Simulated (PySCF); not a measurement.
A survey of ¹⁹F NMR shifts

Single conformer, no solvent model, averaged over atoms made equivalent by symmetry, fast rotation or ring inversion, no relativistic terms. Geometry: GFN2-xTB; NMR shieldings at PBE0/pcSseg-1/GIAO; PySCF 2.14.0 with density-fitted response routines.

Shieldings were converted by a linear fit to measured shifts: ¹⁹F: δ = 146.13 − 0.903σ +14.6 on sp3 carbon (rms 6.0 ppm, 223 shifts, 7.0 ppm with the 5 outliers that the fit left out vs CFCl3, solution or neat liquid). Occasional misses reach two or three times the rms, and more in compound classes unlike the fitted ones.

Task: Give the ¹⁹F shifts of `C=Cn1cnnc1F`, `COC1(C(=O)F)CCC1`, `C=Cn1ncc(F)n1`, `Cc1cnc(F)nn1`.

Result: 
| compound | environment | δ (ppm) |
| --- | --- | --- |
| C=Cn1cnnc1F | aryl fluorine | -135.2 |
| COC1(C(=O)F)CCC1 | fluorine bonded to C | 20.9 |
| C=Cn1ncc(F)n1 | aryl fluorine | -144.3 |
| Cc1cnc(F)nn1 | aryl fluorine | -67.7 |

Task: Order these by ¹⁹F shift, lowest first.
A. C=C[C@@]1(F)COCCO1
B. C#Cc1nnc(C(F)(F)F)o1
C. CC/C=C(/OC)C(=O)F

Result: A (-136.8 ppm, fluorine on an sp3 carbon), B (-63.7 ppm, fluorine of a CF3 group), C (27.1 ppm, fluorine bonded to C).

Timing: 7 timed runs behind this (PBE0/pcSseg-1 NMR shielding; inputs of 12 to 18 atoms) took 17 s to 2 min of wall time each (median 35 s), on one thread of AMD EPYC 7R43 or Arm Neoverse N1 (where recorded). Some hosts were shared with other jobs.
